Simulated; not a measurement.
C4H6BFO2 (`C[B-]1(F)OC=CC=[O+]1`). Total charge 0; spin multiplicity 1. The geometry is a stationary point of PBE0-D4/def2-TZVP.

```xyz
14

C     2.004   -0.470    0.804
B     0.637    0.285    0.572
F     0.429    1.438    1.293
O     0.481    0.684   -0.909
C    -0.661    0.721   -1.460
C    -1.808    0.187   -0.898
C    -1.651   -0.540    0.270
O    -0.555   -0.636    0.902
H     2.092   -1.374    0.195
H     2.847    0.181    0.559
H     2.107   -0.761    1.852
H    -0.685    1.171   -2.454
H    -2.756    0.228   -1.410
H    -2.480   -1.116    0.685
```

(1) What is the dipole moment at r2SCAN/def2-TZVPP? (Estimate.)

(2) And with PBE, B3LYP, ωB97M-V? (An estimate is asked.)

(3) Give the Mulliken charges with r2SCAN, PBE, B3LYP in def2-TZVPP. (An estimate is asked.)

## Answers

(1) Computed: 4.55 D, with components (-3.38, -1.19, -2.80) D in this frame, pointing from negative to positive charge.

(2) The program gave: PBE 4.41 D, B3LYP 4.73 D, ωB97M-V 4.74 D.

(3) The program gave:
```csv
atom,r2SCAN,PBE,B3LYP
C1,-0.30,-0.39,-0.35
B2,0.41,0.29,0.41
F3,-0.32,-0.27,-0.31
O4,-0.26,-0.18,-0.26
C5,0.26,0.15,0.18
C6,-0.25,-0.20,-0.23
C7,0.26,0.15,0.18
O8,-0.26,-0.18,-0.26
H9,0.04,0.08,0.07
H10,0.06,0.10,0.09
H11,0.06,0.10,0.09
H12,0.10,0.12,0.14
H13,0.10,0.12,0.13
H14,0.10,0.12,0.14
```

B3LYP here is the variant with VWN-RPA as its local correlation; programs differ in this.

Wall-clock times of runs on this molecule (14 atoms): PBE0-D4/def2-TZVPP single point, 5.5 s; B97M-V/def2-TZVPP single point, 16 s; wB97M-V/def2-TZVPP single point, 21 s; PBE0-D4/def2-TZVP relaxation, 60 s; PBE0-D4/def2-TZVP vibrational analysis, 6.8 min. They ran on 4 threads of Arm Neoverse V2. The hosts were shared with other jobs. The program was a development build.
